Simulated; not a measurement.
Results of a calculation; reference values are marked as such.
All-electron atom: Th XXV in [Kr] 4d10 4f14 5s2 5p4. Level of theory: scalar-relativistic Kohn-Sham, PBE, spin-unpolarised, spherical densities, point nucleus (a radial shooting solver on a logarithmic mesh with Libxc functionals).

Normalised radial functions P(r) = r R(r), r in bohr:

```
   r/bohr * 4s, o 5p (the largest magnitude, 1.89, reaches the edge; | marks zero, & curves that meet)
 0.002365                             o     *
   0.0035                             |o      *
 0.005221                             |o      *
 0.007726                             | o    *
  0.01143                             |  o *
  0.01706                            *|    o
  0.02525                     *       |     o
  0.03736                 *           |     o
  0.05574                       *     | o
  0.08249                       o     |        *
   0.1221                     o       |                 *
   0.1821                           * |o
   0.2695  *                          |           o
   0.3989     *                       | o
    0.595          o           *      |
   0.8806             o              *|
    1.303                         o   *
    1.944                             &
```

4s: eigenvalue -1849.3 eV, 3 radial nodes at r = 0.0161, 0.0665, 0.178 bohr, <r> = 0.330 bohr, 90 % of the charge inside 0.472 bohr. 5p: eigenvalue -696.14 eV, 3 radial nodes at r = 0.0613, 0.175, 0.413 bohr, <r> = 0.713 bohr, 90 % of the charge inside 0.999 bohr.

The run behind this took 0.15 s of wall time on one thread (processor not recorded).
